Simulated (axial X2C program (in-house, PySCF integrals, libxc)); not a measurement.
**TsF: one setting changed**

Computed with an in-house all-electron X2C program for linear molecules (integrals from PySCF), spin-free (one-electron X2C) or two-component (2c: spin–orbit coupling with atomic mean-field Coulomb and Gaunt terms, which also bring small scalar terms), in Dyall basis sets with cores contracted in-house; open shells are unrestricted.

Basis sets: F dyall-v2z, Ts dyall-v2z. Frozen shells (counts by l): TsF Ts 6s5p3d2f, F 1s, 24 electrons correlated. Where the outer core of a metal is frozen, bonds come out longer and ionisation energies lower.

Standard run:

```json
{"Hamiltonian": "spin-free", "level": "PBE0", "state": "M_S = 0, Λ = 0", "Re (Å)": "2.138", "ωe (cm⁻¹)": "534.2", "De (eV)": "2.54"}
{"Hamiltonian": "spin-free", "level": "HF", "state": "M_S = 0, Λ = 0", "Re (Å)": "2.113", "ωe (cm⁻¹)": "569.9", "De (eV)": "0.46"}
{"Hamiltonian": "spin-free", "level": "MP2", "state": "M_S = 0, Λ = 0", "Re (Å)": "2.145", "ωe (cm⁻¹)": "528.6", "De (eV)": "2.43"}
{"Hamiltonian": "2c", "level": "PBE0", "state": "Ω = 0", "Re (Å)": "2.261", "ωe (cm⁻¹)": "447.0", "De (eV)": "2.91"}
{"Hamiltonian": "2c", "level": "HF", "state": "Ω = 0", "Re (Å)": "2.262", "ωe (cm⁻¹)": "453.9", "De (eV)": "1.05"}
{"Hamiltonian": "2c", "level": "MP2", "state": "Ω = 0", "Re (Å)": "2.261", "ωe (cm⁻¹)": "451.9", "De (eV)": "2.74"}
```

The run was repeated with integration grid too coarse (nrad = 20, standard 100, nth = 10, standard 30):

| Hamiltonian | level | state | Re (Å) | ωe (cm⁻¹) | De (eV) | points converged |
| --- | --- | --- | --- | --- | --- | --- |
| spin-free | PBE0 | M_S = 0, Λ = 0 | 2.224 | 726.6 | 2.73 | 10 |
| spin-free | HF | M_S = 0, Λ = 0 | 2.113 | 569.9 | 0.46 | 10 |
| spin-free | MP2 | M_S = 0, Λ = 0 | 2.145 | 528.6 | 2.43 | 10 |
| 2c | PBE0 | Ω = 0 | 2.278 | 743.0 | 3.20 | 10 |
| 2c | HF | Ω = 0 | 2.262 | 454.0 | 1.05 | 10 |
| 2c | MP2 | Ω = 0 | 2.261 | 451.8 | 2.74 | 10 |

These are results of a setting spoiled on purpose, not properties of the molecule.

Question: How far did the change move Re and ωe against the standard run?

Answer: PBE0 spin-free: ΔRe 0.086 Å, Δωe 192.4 cm⁻¹; HF spin-free: ΔRe 0.000 Å, Δωe 0.0 cm⁻¹; MP2 spin-free: ΔRe 0.000 Å, Δωe 0.0 cm⁻¹; PBE0 2c: ΔRe 0.017 Å, Δωe 296.0 cm⁻¹; HF 2c: ΔRe 0.000 Å, Δωe 0.1 cm⁻¹; MP2 2c: ΔRe 0.000 Å, Δωe -0.1 cm⁻¹.

Each entry is the lowest single determinant of a limited PBE0 search at one distance. De goes to single-determinant-based atoms at the same level (for ions the charge split of lowest energy) and is withheld (n/a) where an atom does not fit its ground term or J level. Main or longest-lived isotopes. Some light 2c atoms are not at their ground J level, so De misses part of their lowering (0.04 eV or less). The functionals have no current term, which raises determinants with orbital currents.

Timing: 12 timed runs behind this (inputs of 2 atoms) took 1.4 to 3.8 s of wall time each (median 2.6 s), on one thread of Intel Xeon at 2.3 GHz. The hosts were shared with other jobs.
